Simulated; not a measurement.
C2H7O2, SMILES OCC[OH2+], charge +1.

Geometry optimised at PBE0-D3(BJ)/def2-SVP. The isomer is the one that the SMILES or the coordinates give; other isomers of the formula were not compared. Other conformers were not sampled.

Two levels are set side by side: PBE/def2-SVPD and PBE0/def2-SVPD. Energy differences of separate SCF runs at the same geometry; the states with an electron removed or added have multiplicity 2 and 2. Differences are taken from unrounded values.

| quantity | PBE0 |
|---|---|
| vertical ionisation energy (eV) | 17.16 |
| vertical electron affinity (eV) | 3.51 |
| vertical singlet–triplet gap (eV) | 7.98 |

What does PBE give, and how far is it from PBE0? (The exact figures need the calculation; the answer reports its results.)


```tsv
quantity	PBE	PBE minus PBE0
vertical ionisation energy (eV)	16.71	-0.45
vertical electron affinity (eV)	3.77	0.26
vertical singlet–triplet gap (eV)	7.31	-0.67
```
